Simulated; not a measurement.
Reaction (formal exchange of groups at the Si–Si bond): `C[SiH]([SiH3])[AsH2]` + `CC[SiH2]F` → `F[SiH2]CC[SiH3]` + `C[SiH2][AsH2]`

Calculated with an electronic-structure code (gas phase, PBE0-D4/def2-TZVP geometries, no zero-point term in ΔE). CCSD(T)/CBS is the MP2 limit (def2-TZVPP, def2-QZVPP) plus CCSD(T) − MP2 in def2-TZVPP, frozen cores. This one scheme is used for every species. Functionals use def2-TZVPP. B3LYP here is the variant with VWN-RPA as its local correlation; programs differ in this. For As outer-core shells are correlated without core-valence functions, which leaves a few kJ/mol of doubt a bond. Scalar relativity is left out up to krypton. Each species was taken in one conformer, which may not be the lowest.

```json
{"level": "PBE-D4", "ΔE (kJ/mol)": "31.3", "difference from CCSD(T)/CBS": "11.4"}
{"level": "PBE0-D4", "ΔE (kJ/mol)": "28.5", "difference from CCSD(T)/CBS": "8.6"}
{"level": "B3LYP-D4", "ΔE (kJ/mol)": "21.9", "difference from CCSD(T)/CBS": "2.0"}
{"level": "ωB97X-V", "ΔE (kJ/mol)": "19.4", "difference from CCSD(T)/CBS": "-0.5"}
{"level": "ωB97M-V", "ΔE (kJ/mol)": "14.6", "difference from CCSD(T)/CBS": "-5.3"}
{"level": "HF/def2-TZVPP", "ΔE (kJ/mol)": "14.3", "difference from CCSD(T)/CBS": "-5.6"}
{"level": "SCS-MP2/def2-TZVPP", "ΔE (kJ/mol)": "14.7", "difference from CCSD(T)/CBS": "-5.2"}
{"level": "MP2/def2-QZVPP", "ΔE (kJ/mol)": "15.9", "difference from CCSD(T)/CBS": "-4.0"}
{"level": "MP2/CBS(def2)", "ΔE (kJ/mol)": "16.2", "difference from CCSD(T)/CBS": "-3.7"}
{"level": "CCSD/CBS(def2)", "ΔE (kJ/mol)": "18.8", "difference from CCSD(T)/CBS": "-1.1"}
{"level": "CCSD(T)/CBS", "ΔE (kJ/mol)": "19.9", "difference from CCSD(T)/CBS": "0"}
```

Largest T1 diagnostic among the species: 0.012.

From PBE to PBE0 (25 % exact exchange), in def2-TZVPP and without D4, ΔE moves by −3.1 kJ/mol.

CCSD(T)/CBS has its own doubt, a few kJ/mol and more with outer-core shells, so smaller differences from it don't rank the levels.

Wall times of runs on species here (10 to 14 atoms): PBE-D4/def2-TZVPP single point (4 runs), 1.3 to 3.3 s each on 2 to 4 threads; B97M-V/def2-TZVPP single point (3 runs), 3.7 to 13 s each on 2 to 4 threads; MP2/def2-QZVPP single point (3 runs), 12 to 30 s each on 2 to 4 threads; CCSD(T)/def2-TZVPP single point (4 runs), 7.5 s to 4.5 min each on 2 to 4 threads, plus one NVIDIA H100 GPU for one of the runs. They ran on various AMD EPYC and Arm Neoverse processors. The hosts and some GPUs were shared with other jobs. The program was a development build.
